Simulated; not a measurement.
Lv0.5+, configuration [Rn] 5f14 6d10 7s2 7p(up 2, down 1.5) (fractional occupations, a model configuration). Calculated with a radial shooting solver on a logarithmic mesh with Libxc functionals: scalar-relativistic Kohn-Sham, PBE, spin-polarised, spherical densities, finite nucleus; Fermi nuclear charge, rms radius 6.12 fm (estimated from 0.836 A^(1/3) + 0.57 fm).

Normalised radial functions P(r) = r R(r), r in bohr:

```
   r/bohr * 6d up, o 6d down, + 7p up (the largest magnitude, 0.99, reaches the edge; | marks zero, & curves that meet)
0.0008151                             &
 0.001122                             &
 0.001546                             &
 0.002129                             &
 0.002908                             &
 0.004005                             &
 0.005515                             &+
 0.007535                             &+
  0.01038                             & +
  0.01429                             |&+
  0.01968                             | &
  0.02688                             | +&
  0.03702                             |+   &
  0.05099                            +|      &
  0.06965                          +  |      &
  0.09592                           + |  *o
   0.1321                         &   |+
   0.1819                   &         |   +
   0.2485                        &    | +
   0.3422                        +    |       &
   0.4713                         +   |             &
   0.6439                             |&  +
   0.8867          &                  |        +
    1.221  &                          |+
    1.682        &        +           |
    2.297           +       &         |
    3.164             +            &  |
    4.357                    +       &|
    5.952                         +   &
    8.197                            +&
```

6d up: eigenvalue -30.243 eV, 3 radial nodes at r = 0.113, 0.285, 0.657 bohr, <r> = 1.40 bohr, 90 % of the charge inside 2.06 bohr. 6d down: eigenvalue -30.181 eV, 3 radial nodes at r = 0.113, 0.285, 0.657 bohr, <r> = 1.40 bohr, 90 % of the charge inside 2.06 bohr. 7p up: eigenvalue -8.648 eV, 5 radial nodes at r = 0.0430, 0.122, 0.269, 0.559, 1.25 bohr, <r> = 2.92 bohr, 90 % of the charge inside 4.31 bohr.

The run behind this took 0.41 s of wall time on one thread (processor not recorded).
